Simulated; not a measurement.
Molecule: fluoronium with 2 HF, H₄F₃, net charge 1, singlet state. It need not be the lowest isomer of its formula. 
Structure (B3LYP-D3(BJ)/def2-TZVP minimum search):
SMILES: F.F.[FH2+]
```xyz
7

F      0.5322     0.6156    -0.0701
H      0.0962     0.1787    -0.9095
H      0.2627     0.2365     0.8623
F     -0.0975    -0.2629     2.0085
H      0.2364     0.0585     2.8277
F     -0.4681    -0.3914    -1.9340
H     -0.2944    -0.1256    -2.8201
```
Charge +1, spin multiplicity 1.

Wanted: vertical triplet-singlet gap (E(triplet) - E(singlet); each state is the SCF solution reached for its spin), in kcal/mol. Correlated levels leave the core frozen unless marked. UHF or UKS for open shells. Spin-orbit coupling is left out. Non-relativistic. 

```tsv
level	program	vertical triplet-singlet gap (kcal/mol)
HF/aug-cc-pVQZ	unnamed code	245.2
PBE/def2-TZVPD	unnamed code	247.0
BHLYP/def2-TZVPD	unnamed code	267.4
wB97X-V/def2-TZVPD	unnamed code	276.3
SCS-MP2/aug-cc-pVDZ	unnamed code	279.9
CCSD(T)/aug-cc-pVDZ	unnamed code	274.8
```
